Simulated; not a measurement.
Q: All-electron atom: Fl I in [Rn] 5f14 6d10 7s2 7p2 (a chosen configuration; the ground configuration is not known). Calculated with a radial shooting solver on a logarithmic mesh with Libxc functionals: scalar-relativistic Kohn-Sham, BP86, spin-polarised, spherical densities, point nucleus; open shells are filled with parallel spins first (spin-orbit coupling, left out, can overturn this in heavy ions). Some entries of the table are withheld. Estimate them.

| orbital | occ. | eigenvalue (hartree) | <1/r> (bohr^-1) |
|---|---|---|---|
| 1s up | 1 | -7494.474 | 203.6 |
| 1s down | 1 | -7494.473 | 203.6 |
| 2s up | 1 | -1540.926 | 47.75 |
| 2s down | 1 | -1540.926 | 47.75 |
| 2p up | 3 | -1129.093 | 32.16 |
| 2p down | 3 | -1129.093 | 32.16 |
| 3s up | 1 | -414.4947 | 16.76 |
| 3s down | 1 | -414.4945 | 16.76 |
| 3p up | 3 | -305.2339 | 12.60 |
| 3p down | 3 | -305.2336 | 12.60 |
| 3d up | 5 | -243.9327 | 11.29 |
| 3d down | 5 | -243.9325 | 11.29 |
| 4s up | 1 | -119.5304 | 7.270 |
| 4s down | 1 | -119.5301 | 7.270 |
| 4p up | 3 | -84.34390 | 5.740 |
| 4p down | 3 | -84.34361 | 5.740 |
| 4d up | 5 | -61.04339 | 5.121 |
| 4d down | 5 | -61.04309 | 5.121 |
| 4f up | 7 | -39.74463 | 4.754 |
| 4f down | 7 | -39.74435 | 4.754 |
| 5s up | 1 | -31.64583 | 3.438 |
| 5s down | 1 | -31.64531 | 3.438 |
| 5p up | 3 | -19.92464 | 2.750 |
| 5p down | 3 | -19.92417 | 2.750 |
| 5d up | 5 | -11.38214 | 2.351 |
| 5d down | 5 | -11.38152 | 2.351 |
| 6s up | 1 | -6.06163 | 1.578 |
| 6s down | 1 | -6.06025 | 1.578 |
| 5f up | 7 | -3.60937 | 1.924 |
| 5f down | 7 | -3.60851 | 1.924 |
| 6p up | 3 | -2.84447 | (1) |
| 6p down | 3 | -2.84345 | (2) |
| 6d up | 5 | -0.63040 | 0.8345 |
| 6d down | 5 | -0.62287 | 0.8410 |
| 7s up | 1 | (3) | (4) |
| 7s down | 1 | (5) | (6) |
| 7p up | 2 | -0.13758 | 0.3524 |

A: 
(1) 6p up <1/r> (bohr^-1): 1.195
(2) 6p down <1/r> (bohr^-1): 1.195
(3) 7s up eigenvalue (hartree): -0.59266
(4) 7s up <1/r> (bohr^-1): 0.5929
(5) 7s down eigenvalue (hartree): -0.56867
(6) 7s down <1/r> (bohr^-1): 0.6021

Cost: the calculation behind this took 0.28 s on one thread (processor not recorded).
